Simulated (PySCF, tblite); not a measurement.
Isomers of C6H12N2OSi. Method: GFN2-xTB as coded in tblite; computed harmonic values from a numerical Hessian at the method's own geometry, unscaled. The method is semi-empirical: single wavenumbers can be off by several per cent or more. Modes of hydrogen on silicon can be 10 to 20 % off. One conformer each.

Electronic energies: PBE0/pcSseg-1 single points on the GFN2-xTB geometries (PySCF, gas phase).

```json
{"SMILES": "CN[SiH2]CCc1ncco1", "electronic energy, lowest = 0 (kJ/mol)": "61.8"}
{"SMILES": "CN(C)Cc1cnoc1[SiH3]", "electronic energy, lowest = 0 (kJ/mol)": "250.7"}
{"SMILES": "C[C@](CC#N)(CC=O)[SiH2]N", "electronic energy, lowest = 0 (kJ/mol)": "64.2"}
{"SMILES": "COc1ccnn1[SiH](C)C", "electronic energy, lowest = 0 (kJ/mol)": "27.7"}
{"SMILES": "Cc1nnc([Si](C)(C)C)o1", "electronic energy, lowest = 0 (kJ/mol)": "0.0"}
{"SMILES": "C=C1[SiH2]N(C)C[C@H]1C(N)=O", "electronic energy, lowest = 0 (kJ/mol)": "30.2"}
```

Task: How do GFN2-xTB zero-point energies change the relative energies?

Result: 
| SMILES | ZPE (kJ/mol) | of it from modes above 1550 cm⁻¹ | electronic (kJ/mol) | with ZPE, lowest = 0 (kJ/mol) | lowest mode (cm⁻¹) | rings |
| --- | --- | --- | --- | --- | --- | --- |
| Cc1nnc([Si](C)(C)C)o1 | 455.0 | 227.7 | 0.0 | 0.0 | 11i | 1 |
| COc1ccnn1[SiH](C)C | 452.5 | 223.3 | 27.7 | 25.2 | 28 | 1 |
| C=C1[SiH2]N(C)C[C@H]1C(N)=O | 451.9 | 231.3 | 30.2 | 27.1 | 52 | 1 |
| CN[SiH2]CCc1ncco1 | 454.4 | 219.5 | 61.8 | 61.2 | 24 | 1 |
| C[C@](CC#N)(CC=O)[SiH2]N | 446.7 | 234.7 | 64.2 | 55.9 | 60 | 0 |
| CN(C)Cc1cnoc1[SiH3] | 447.3 | 210.1 | 250.7 | 243.0 | 60 | 1 |

The zero-point energies span 8.3 kJ/mol, from `C[C@](CC#N)(CC=O)[SiH2]N` to `Cc1nnc([Si](C)(C)C)o1`. Slightly imaginary modes are left out of the zero-point energy: `Cc1nnc([Si](C)(C)C)o1` 10.7i cm⁻¹. The lowest isomer stays, but the order above it changes.

Task: And how do the electronic energies of GFN2-xTB itself compare?

Result: `Cc1nnc([Si](C)(C)C)o1` 101.7; `COc1ccnn1[SiH](C)C` 22.5; `C=C1[SiH2]N(C)C[C@H]1C(N)=O` 24.8; `CN[SiH2]CCc1ncco1` 0.0; `C[C@](CC#N)(CC=O)[SiH2]N` 139.7; `CN(C)Cc1cnoc1[SiH3]` 145.9 kJ/mol, lowest = 0. Against the energies above, taken from the same isomer `Cc1nnc([Si](C)(C)C)o1`, the largest difference is 206.5 kJ/mol.

Task: What do entropy and thermal enthalpy add at 298.15 K and 1 bar (rigid rotor, harmonic oscillator, one conformer each)?

Result: 
```csv
SMILES,point group,symmetry number,S (J/(mol K)),H − H(0) (kJ/mol),ZPE + H − H(0) − TS (kJ/mol)
COc1ccnn1[SiH](C)C,C1,1,476.2,36.22,346.7
C=C1[SiH2]N(C)C[C@H]1C(N)=O,C1,1,439.5,33.22,354.1
C[C@](CC#N)(CC=O)[SiH2]N,C1,1,457.9,35.96,346.2
CN(C)Cc1cnoc1[SiH3],C1,1,433.7,32.38,350.3
```

Not tabulated: `Cc1nnc([Si](C)(C)C)o1` (lowest mode only 11i cm⁻¹); `CN[SiH2]CCc1ncco1` (lowest mode only 24 cm⁻¹).

Wall time of the runs with 22 atoms in the input, where recorded: PBE0/pcSseg-1 NMR shielding in PySCF (6 runs), 37 s to 2.5 min each. They ran on one thread of various AMD EPYC and Arm Neoverse processors (where recorded). Each time covers all that its run computed. Some hosts were shared, so the times are rough.
